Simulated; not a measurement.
All-electron atom: Es31+ in [Xe] 4f14.

All-electron calculation, Dirac Kohn-Sham, BLYP, spin-unpolarised, spherical densities, finite nucleus; Fermi nuclear charge, rms radius 5.85 fm (estimated from 0.836 A^(1/3) + 0.57 fm). Program: a radial shooting solver on a logarithmic mesh with Libxc functionals.

Energy parts (Ry):
| part | energy |
|---|---|
| total | -67119.2291 |
| kinetic | 86007.5609 |
| electron-nucleus | -172055.3627 |
| Hartree | 19957.3236 |
| exchange-correlation | -1028.7510 |

Orbitals (lengths in bohr, moments of r in powers of bohr; r(max) is where P^2 peaks):
| orbital | occ. | eigenvalue (Ry) | <1/r> | r(max) | <r^4> |
|---|---|---|---|---|---|
| 1s1/2 | 2 | -10254.48 | 140.5 | 0.007067 | 1.315e-07 |
| 2s1/2 | 2 | -2025.325 | 36.19 | 0.04325 | 0.00001712 |
| 2p1/2 | 2 | -1963.232 | 36.24 | 0.03013 | 9.513e-06 |
| 2p3/2 | 4 | -1555.217 | 24.83 | 0.04001 | 0.00002057 |
| 3s1/2 | 2 | -571.9345 | 13.06 | 0.1226 | 0.0006051 |
| 3p1/2 | 2 | -542.9797 | 12.99 | 0.1128 | 0.0005039 |
| 3p3/2 | 4 | -446.9184 | 9.957 | 0.1322 | 0.0008801 |
| 3d3/2 | 4 | -401.2784 | 9.861 | 0.1010 | 0.0005447 |
| 3d5/2 | 6 | -382.6440 | 9.300 | 0.1060 | 0.0006355 |
| 4s1/2 | 2 | -198.4487 | 5.642 | 0.2710 | 0.01156 |
| 4p1/2 | 2 | -184.9560 | 5.541 | 0.2659 | 0.01146 |
| 4p3/2 | 4 | -158.5670 | 4.505 | 0.3022 | 0.01857 |
| 4d3/2 | 4 | -137.2115 | 4.340 | 0.2884 | 0.01828 |
| 4d5/2 | 6 | -132.4417 | 4.144 | 0.2984 | 0.02070 |
| 4f5/2 | 6 | -104.4024 | 3.921 | 0.2480 | 0.01823 |
| 4f7/2 | 8 | -103.0557 | 3.848 | 0.2522 | 0.01928 |
| 5s1/2 | 2 | -90.44548 | 2.726 | 0.5380 | 0.1503 |
| 5p1/2 | 2 | -84.57238 | 2.643 | 0.5456 | 0.1638 |
| 5p3/2 | 4 | -76.36243 | 2.279 | 0.6064 | 0.2400 |
| 5d3/2 | 0 | -67.25419 | 2.145 | 0.6246 | 0.2865 |
| 5d5/2 | 0 | -65.78527 | 2.079 | 0.6409 | 0.3138 |
| 6s1/2 | 0 | -52.22281 | 1.576 | 0.9469 | 1.189 |

The highest occupied level is 5p3/2 at -1039.0 eV. The density falls to 0.001 e/bohr^3 at r = 1.38 bohr. The electron density at the nucleus is 1.121e+07 e/bohr^3. For comparison, the ionisation energy in NIST's Atomic Spectra Database is 1060 eV (theoretical). In exact Kohn-Sham theory the highest level is minus the ionisation energy, but local and semilocal functionals leave it too shallow, through self-interaction and a potential that decays too fast; potentials with the right tail come closer. Summed over all electrons, <r^2> = 6.849 bohr^2, which gives a Langevin (diamagnetic) susceptibility term of -5.42 x 10^-6 cm^3/mol.

Timing: the run behind this needed 0.13 s on one thread (processor not recorded).
